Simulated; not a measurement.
Reactions of `[NH2][Ge]([NH2])([OH])[F]`.

Calculated with an electronic-structure code (gas phase, PBE0-D4/def2-TZVP geometries, no zero-point term in ΔE). CCSD(T)/CBS is the MP2 limit (def2-TZVPP, def2-QZVPP) plus CCSD(T) − MP2 in def2-TZVPP, frozen cores. This one scheme is used for every species, atoms too. No spin–orbit coupling; open shells (•) take unrestricted orbitals. Spin–orbit coupling would lower the free atoms: a little for F, O; clearly for Ge. For Ge outer-core shells are correlated without core-valence functions, so the limit isn't a true one: a few kJ/mol of doubt a bond, and 10 to 20 or more in all where bonds break to atoms. Scalar relativity is left out up to krypton. One conformer a species, not always the lowest.

Task: Order these by ΔE at CCSD(T)/CBS, lowest first. (Estimate.)
A. `[NH2][Ge]([NH2])([OH])[F]` + H₂ → `[NH2][GeH]([OH])[F]` + NH₃
B. `[NH2][Ge]([NH2])([OH])[F]` → `[NH2][Ge][NH2]` + `OF`
C. `[NH2][Ge]([NH2])([OH])[F]` → F• + Ge• + 5 H• + 2 N• + O•
D. `[NH2][Ge]([NH2])([OH])[F]` + CH₄ → `[CH3][Ge]([NH2])([OH])[F]` + NH₃
E. `[NH2][Ge]([NH2])([OH])[F]` → `NN` + `[OH][Ge][F]`
F. `[NH2][Ge]([NH2])([OH])[F]` + H–F → `[NH2][Ge]([NH2])([F])[F]` + H₂O
G. `[NH2][Ge]([NH2])([OH])[F]` → `[NH2][Ge][F]` + `NO`

Result: F (-0.29 eV), A (+0.08 eV), D (+0.31 eV), E (+2.75 eV), G (+3.59 eV), B (+6.20 eV), C (+36.81 eV).

Largest T1 diagnostic: 0.015, for `[OH][Ge][F]`.

Wall-clock times of runs on species here (2 to 11 atoms): PBE0-D4/def2-TZVPP single point (15 runs), 0.05 to 3.9 s each; MP2/def2-QZVPP single point (7 runs), 3.6 to 29 s each. They ran on 2 to 4 threads of various AMD EPYC, Arm Neoverse and Intel Xeon processors (where recorded). Some hosts were shared with other jobs. The program was a development build.
